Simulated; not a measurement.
Stepwise reaction of `BC` with hydrogen chloride, as a gas-phase model of exchange steps in deposition or etching. ΔE in kJ/mol; ΔG adds harmonic PBE0-D4 terms to CCSD(T)/CBS, at 1 bar.

Calculated with an electronic-structure code (gas phase, PBE0-D4/def2-TZVP geometries, no zero-point term in ΔE). CBS: MP2 limit from def2 TZ/QZ plus the TZ coupled-cluster correction, frozen cores. This one scheme is used for every species. DFT in def2-TZVPP. B3LYP here is the variant with VWN-RPA as its local correlation; programs differ in this.

```csv
step,reaction,PBE-D4,B3LYP-D4,ωB97M-V,CCSD(T)/CBS,ΔG(500 K)
1,`BC` + HCl → `CBCl` + H₂,-93.3,-86.2,-86.6,-85.9,-83.3
2,`CBCl` + HCl → `CB(Cl)Cl` + H₂,-75.6,-69.0,-70.3,-68.7,-64.6
```

Q: By hand: ΔE of the 2 steps together at CCSD(T)/CBS.

A: (-85.9) + (-68.7) = -154.6 kJ/mol, or -77.3 kJ/mol a step.

In ΔE each step is higher than the one before. All are downhill at CCSD(T)/CBS. ΔG lies between -83.3 and -64.6 kJ/mol a step. PBE-D4 differs from CCSD(T)/CBS by -7.4 to -6.9 kJ/mol a step. Isolated molecules leave out the surface, adducts and barriers. Largest T1 diagnostic: 0.011.

Wall-clock times of runs on species here (2 to 7 atoms): PBE0-D4/def2-TZVPP single point (5 runs), 0.05 to 1.9 s each; PBE0-D4/def2-TZVP vibrational analysis (5 runs), 0.15 to 52 s each. They ran on 2 to 4 threads of Arm Neoverse V1 (where recorded). Some hosts were shared, so the times are rough. The program was a development build.
